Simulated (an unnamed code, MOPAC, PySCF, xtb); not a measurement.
Complex: HF (SMILES F) (first 2 atoms) with C3H6O (SMILES CC(C)=O); geometry from B3LYP-D3(BJ)/def2-TZVP, rigid monomers moved along the line of their centres of mass till H2···O6 is 1.87 Å.
(charge 0, multiplicity 1):
```xyz
12

F      0.54772    -0.26638     0.36995
H     -0.02770    -0.29931     1.12957
C      1.27488     0.04048     3.79491
C     -0.20941    -0.20240     3.82216
C     -0.87354    -0.27365     5.16947
O     -0.86362    -0.33520     2.80228
H      1.46611     1.07015     4.11117
H      1.78135    -0.60903     4.51149
H      1.67682    -0.10601     2.79550
H     -1.95489    -0.29090     5.05975
H     -0.54600    -1.18342     5.68047
H     -0.56726     0.56763     5.79455
```

Monomers are frozen at their geometry in the pair; levels with a basis set take the counterpoise correction. Rows marked so take none.

Rows in 6-31G* carry no dispersion term and start afresh at each structure (6-31G* with six Cartesian d functions). The state that PM6 reach isn't checked.

Programs: unnamed code (Gaussian basis) for Hartree–Fock, density functionals and correlated methods; MOPAC for PM6 (differences of heats of formation); PySCF for 6-31G* rows, the dispersion terms; xtb for the GFN methods. Each number belongs to the level named beside it.

### Question
One of these levels gives -455.6 meV for the interaction energy. Which one is it?
A. GFN2-xTB
B. r2SCAN-D3(BJ)/def2-TZVPPD
C. PM6
D. B3LYP/6-31G* (no counterpoise)

### Answer
A, GFN2-xTB. The others give -224.6 (PM6), -495.9 (r2SCAN-D3(BJ)/def2-TZVPPD), -560.8 (B3LYP/6-31G* (no counterpoise))

The unnamed code is a first-principles code.
